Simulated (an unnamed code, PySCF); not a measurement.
Energy difference R1 → P1 + P2, each structure at its B3LYP-D3(BJ)/def2-SVP stationary point, reached from a drawn start (curvature not checked).
R1: C4F8 (SMILES FC1(F)C(F)(F)C(F)(F)C1(F)F), charge 0, multiplicity 1.
P1, C4F7 (SMILES F[C]1C(F)(F)C(F)(F)C1(F)F) (charge 0, multiplicity 2):
```xyz
11

F      0.006     1.266     1.854
C      0.505     0.617     0.788
F      1.850     0.600     0.900
C     -0.028     1.004    -0.558
F      0.155     2.079    -1.276
C     -0.473    -0.373    -0.945
F     -1.764    -0.527    -1.283
F      0.281    -0.989    -1.880
C     -0.110    -0.805     0.522
F      0.764    -1.809     0.603
F     -1.184    -1.063     1.276
```
P2: F atom, charge 0, multiplicity 2.

```tsv
level	reaction energy (kJ/mol)	cost
HF/cc-pVDZ	300.0	-
HF/cc-pVTZ	313.2	-
PBE/def2-TZVPP	482.6	×1
BLYP/def2-TZVPP	460.9	×1
r2SCAN/def2-TZVPP	468.0	×2
B3LYP/def2-TZVPP	459.2	×2
M06-2X/def2-TZVPP	487.0	-
wB97X-V/def2-TZVPP	485.9	×4
MP2/cc-pVDZ	476.8	-
MP2/cc-pVQZ	515.9	×4
SCS-MP2/cc-pVDZ	466.0	-
SCS-MP2/cc-pVQZ	502.7	-
CCSD/cc-pVDZ	440.6	-
CCSD(T)/cc-pVDZ	448.5	×20
```

P less R. No zero-point or thermal terms; singlets are restricted closed shells; open shells are unrestricted; no spin–orbit coupling.

Correlated levels freeze the cores.

Programs: unnamed code; PySCF for M06-2X. All values are computed, each at the level named.

Costs are rough ratios of core time to PBE/def2-TZVPP (about 40 s over the structures, on one shared machine); a dash marks a level with no comparable run of its own.
